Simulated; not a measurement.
Values are calculated unless marked as measured or tabulated.
All-electron atom: the argon ion Ar4+ in [Ne] 3s2 3p1.5 4p0.5 (fractional occupations, a model configuration). Code: a radial shooting solver on a logarithmic mesh with Libxc functionals. Model: non-relativistic Kohn-Sham, PBE, spin-unpolarised, spherical densities, point nucleus.

Normalised radial functions P(r) = r R(r), r in bohr:

r,3s,4p
0.003179,0.0480,0.0003
0.003613,0.0542,0.0004
0.004107,0.0610,0.0006
0.004705,0.0691,0.0007
0.005348,0.0776,0.0009
0.006078,0.0871,0.0012
0.006908,0.0974,0.0016
0.007851,0.1088,0.0020
0.008923,0.1212,0.0026
0.01022,0.1355,0.0033
0.01162,0.1500,0.0042
0.01321,0.1654,0.0054
0.01501,0.1816,0.0069
0.01706,0.1984,0.0087
0.01939,0.2154,0.0110
0.02221,0.2334,0.0141
0.02525,0.2495,0.0177
0.02869,0.2641,0.0222
0.03261,0.2764,0.0277
0.03706,0.2853,0.0344
0.04212,0.2894,0.0425
0.04788,0.2874,0.0522
0.05485,0.2768,0.0645
0.06234,0.2571,0.0780
0.07085,0.2265,0.0935
0.08053,0.1835,0.1111
0.09153,0.1275,0.1304
0.104,0.0584,0.1512
0.1192,-0.0284,0.1740
0.1355,-0.1201,0.1951
0.154,-0.2174,0.2145
0.175,-0.3143,0.2301
0.1989,-0.4033,0.2400
0.226,-0.4751,0.2413
0.259,-0.5214,0.2306
0.2943,-0.5266,0.2064
0.3345,-0.4863,0.1667
0.3802,-0.3958,0.1107
0.4321,-0.2548,0.0391
0.4911,-0.0694,-0.0453
0.5626,0.1628,-0.1430
0.6395,0.3950,-0.2344
0.7268,0.6177,-0.3148
0.826,0.8073,-0.3727
0.9388,0.9428,-0.3959
1.067,1.0072,-0.3731
1.213,0.9928,-0.2972
1.389,0.8976,-0.1590
1.579,0.7526,0.0142
1.795,0.5817,0.2089
2.04,0.4127,0.3984
2.318,0.2668,0.5537
2.635,0.1557,0.6497
3.019,0.0776,0.6716
3.431,0.0353,0.6170
3.9,0.0139,0.5076
4.432,0.0047,0.3732
5.037,0.0013,0.2428
5.725,0.0003,0.1378
6.559,0.0000,0.0639
7.455,0.0000,0.0261
8.473,0.0000,0.0089
9.63,0.0000,0.0024

3s: eigenvalue -84.797 eV, 2 radial nodes at r = 0.114, 0.512 bohr, <r> = 1.25 bohr, 90 % of the charge inside 1.83 bohr. 4p: eigenvalue -28.101 eV, 2 radial nodes at r = 0.459, 1.56 bohr, <r> = 3.06 bohr, 90 % of the charge inside 4.38 bohr.

Timing: the run behind this needed 0.07 s of wall time on one thread (processor not recorded).
